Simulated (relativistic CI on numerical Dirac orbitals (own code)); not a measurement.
Hyperfine structure of Th¹⁵⁺, mass number 229

Calculated at this level of theory: Dirac-Coulomb-Breit CI, orbitals from a KLI potential per configuration, QED by a radiative potential, unscaled Slater integrals (own radial code, finite nucleus).

CI space (outside the closed core [Kr] 4d10): 4f14.5s2.5p6.5d7, 4f14.5s2.5p6.5d6.5f, 4f14.5s2.5p5.5d8, 4f14.5s2.5p6.5d6.6s, 4f14.5s2.5p4.5d9, 4f14.5s2.5p6.5d6.6p, 4f14.5s2.5p6.5d6.5g, 4f14.5s2.5p6.5d5.6s2, 4f14.5s.5p6.5d8, 4f14.5s2.5p6.5d5.5f.6s, 4f14.5s2.5p6.5d6.6d, 4f14.5s2.5p6.5d5.6p2, 4f14.5s2.5p6.5d6.7s, 4f14.5p6.5d9, 4f14.5s.5p5.5d9, 4f13.5s2.5p6.5d8. Levels of other configurations are missing.

Nuclear spin I = 5/2, μ = 0.46 μN, Q = 3.11 b (tables of Stone and Pyykkö). The electronic factors are computed for point nuclear moments, without core polarisation or the Bohr-Weisskopf and QED corrections.

```csv
Level,E (cm⁻¹),A (MHz),B (MHz)
4f14.5s2.5p6.5d7 4F_9/2,0.0,638.7,4730
4f14.5s2.5p6.5d7 4F_7/2,55436.2,722,8270
4f14.5s2.5p6.5d7 4P_5/2,72186.4,226.4,-17900
4f14.5s2.5p6.5d7 4P_1/2,75727.4,-501.5,
4f14.5s2.5p6.5d7 2H_11/2,85028.6,956,-40300
4f14.5s2.5p6.5d7 2G_7/2,90847.8,1077,-7150
4f14.5s2.5p6.5d7 2F_5/2,99579.1,1083,3320
4f14.5s2.5p6.5d7 2D_3/2,122513.9,1405,-15200
```

Levels with J = 0, under 50 % of one LS term, or S terms without an open s electron are left out. Small factors come from cancelling terms and can be off by tens of per cent or more.

At this charge energies of transitions that change n are usually good to better than 1 %, and those within a shell (Δn = 0) to a few per cent. Terms inside the open d or f shell come out 10 to 20 % too wide with unscaled integrals. Levels and lines within the n = 5 or 6 shells can be off by up to 10 % or somewhat more, and those that change n by about 2 %, since core polarisation is missing.

Give the hyperfine levels of 4f14.5s2.5p6.5d7 4F_9/2 relative to its centre of gravity.

With K = F(F + 1) − I(I + 1) − J(J + 1), E = AK/2 + B[¾K(K + 1) − I(I + 1)J(J + 1)]/[2I(2I − 1)J(2J − 1)]: F = 2: -6613, F = 3: -6117, F = 4: -4903, F = 5: -2499, F = 6: 1689, F = 7: 8369 MHz.

LS names give the leading component of a level, which can be under half, so a name can repeat, a term be missing and a line seem to break the LS rules.

Cost: the run behind this took 2.9 s of wall time on one thread (processor not recorded).
